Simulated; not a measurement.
`[SiH3]O[CH2][AlH][Cl]` at its PBE0-D4/def2-TZVP geometry, where that method's forces vanish. Total charge 0; spin multiplicity 1.

```xyz
11

Si    1.1041    0.9623    0.6296
O     0.2022    1.2484   -0.6936
C    -0.4125    0.0568   -1.2504
Al   -1.1116   -1.0245    0.2763
Cl   -0.5281   -3.0483    0.4276
H     2.4277    0.3476    0.3667
H     0.3252   -0.1137    1.4003
H     1.2109    2.1707    1.4730
H    -1.2118    0.3987   -1.9140
H     0.3146   -0.4719   -1.8769
H    -2.3206   -0.5262    1.1614
```

Task: What forces (eV/Å) does r2SCAN-D4/def2-TZVPP give on these atoms? (Best estimate.)

Result: The calculation gave: 
```
Si1  0.058  0.015  0.073
O2   0.112  0.340  0.097
C3  -0.187 -0.336 -0.124
Al4 -0.003  0.017  0.076
Cl5 -0.001 -0.041 -0.004
H6  -0.018  0.003  0.008
H7  -0.009 -0.004 -0.031
H8   0.005 -0.023 -0.023
H9   0.021  0.013 -0.024
H10  0.009  0.015 -0.023
H11  0.013  0.000 -0.027
```

Wall-clock times of runs on this molecule (11 atoms): PBE0-D4/def2-TZVPP single point, 3.3 s; r2SCAN-D4/def2-TZVPP single point, 4.9 s; PBE0-D4/def2-TZVP relaxation, 42 s. They ran on 4 threads of Arm Neoverse V2. The hosts were shared, and the program was a development build.
